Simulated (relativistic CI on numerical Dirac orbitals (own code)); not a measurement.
Cm⁵⁰⁺: sensitivity of the levels to the model

Base calculation: Dirac-Coulomb-Breit CI, KLI orbitals optimised for each configuration, model QED, unscaled Slater integrals.

Configuration list (outside the closed core [Ar] 3d10): 4s2.4p6.4d10, 4s2.4p6.4d9.4f, 4s2.4p5.4d10.4f, 4s.4p6.4d10.4f, 4s2.4p6.4d9.5s, 4s2.4p6.4d9.5p, 4s2.4p6.4d9.5d, 4s2.4p5.4d10.5s, 4p6.4d10.4f2, 4p6.4d9.4f3, 4p5.4d10.4f3, 4p6.4d9.4f2.5s, 4p6.4d9.4f2.5p, 4p6.4d9.4f2.5d. Double excitations out of closed p, d and f shells are left out; levels of such configurations are missing from the list, as are those of other unlisted configurations, and high levels can miss mixing partners. These lack a partner that the ground configuration has and come out too high: 4s2.4p5.4d10.5s.

The lowest level and the first level of each name with at least 55 % of one term (blank where a level has no safe partner in the second run):

```csv
Level,Base (eV),Shift (eV)
4s2.4p6.4d10 1S_0,0.000,0.000
4s2.4p6.4d9.4f 3P°_0,297.922,+0.677
4s2.4p6.4d9.4f 3P°_1,302.893,+0.901
4s2.4p6.4d9.4f 3F°_3,313.577,+1.000
4s2.4p6.4d9.4f 3H°_6,325.251,+1.966
4s2.4p6.4d9.4f 3F°_4,332.754,+1.708
4s2.4p6.4d9.4f 3G°_5,335.330,+1.752
4s2.4p6.4d9.4f 3D°_1,346.547,+1.572
4s2.4p6.4d9.4f 3H°_4,374.365,+2.318
4s2.4p6.4d9.4f 3G°_3,385.146,+2.114
4s2.4p6.4d9.4f 1P°_1,426.785,+1.987
4s2.4p5.4d10.4f 3D_1,653.185,+2.924
4s2.4p5.4d10.4f 3G_4,659.993,+3.192
4s2.4p5.4d10.4f 3D_2,660.484,+3.079
```

At this charge energies of transitions that change n are usually good to better than 1 %, and those within a shell (Δn = 0) to a few per cent.

(1) One thing was changed in a second run, which moved the levels as shown. Which?
A. configuration mixing switched off
B. Breit term removed
C. QED terms removed

## Answers

(1) B. Breit term removed. The Breit term mainly narrows fine-structure intervals, so removing it widens them.

LS names give the leading component of a level, which can be under half, so a name can repeat, a term be missing and a line seem to break the LS rules.

Cost: of two timed runs behind this, the shorter took 2.3 s of wall time and the longer 3.3 s, on one thread of Arm Neoverse N1. The hosts were shared with other jobs, which can slow a run.
